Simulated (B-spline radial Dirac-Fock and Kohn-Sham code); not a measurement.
# The L2-M23M23 Auger spectrum of Es⁶¹⁺

System: Es⁶¹⁺, [Kr] 4d2.

The run's input, task.json:

```json
{"items": [{
  "Z": 99,
  "q": 61,
  "cfg": [[1, 0, 2], [2, 0, 2], [2, 1, 6], [3, 0, 2], [3, 1, 6], [3, 2, 10], [4, 0, 2], [4, 1, 6], [4, 2, 2]],
  "A": 252,
  "rrms": 5.8505,
  "do": ["binding", "quiet", "double"]
}]}
```

Command: `python xray_run.py task.json out`

The computed values come from an atomic code on a B-spline grid: relaxed Dirac-Fock hole states (ΔSCF) with Breit and QED corrections and a finite nucleus. The two-hole levels come from diagonalising the Coulomb interaction among the jj configurations; intensities are independent-particle Coulomb rates. Kinetic energies are from the vacuum level. Electron correlation is not included. Open outer shells are spectators and are not coupled to the holes.

```
kinetic energy (eV)  J  leading jj holes (weight)  leading LS term (weight)
             9173.6  0                M2M2 (1.00)                ³P0 (0.66)
            10535.7  2                M2M3 (1.00)                ¹D2 (0.67)
            10549.3  1                M2M3 (1.00)                ³P1 (1.00)
            11868.5  0                M3M3 (1.00)                ¹S0 (0.66)
            11896.1  2                M3M3 (1.00)                ³P2 (0.67)
```

The intensity is shared as follows: 10535.7 eV 47.3 %, 9173.6 eV 29.8 %, 10549.3 eV 21.9 %, 11868.5 eV 0.5 %, 11896.1 eV 0.4 %.

The strongest line, by its leading LS label ¹D2, lies at 10535.7 eV. The mean weight of the leading component is 1.00 in jj and 0.73 in LS coupling, so jj labels describe these levels better.
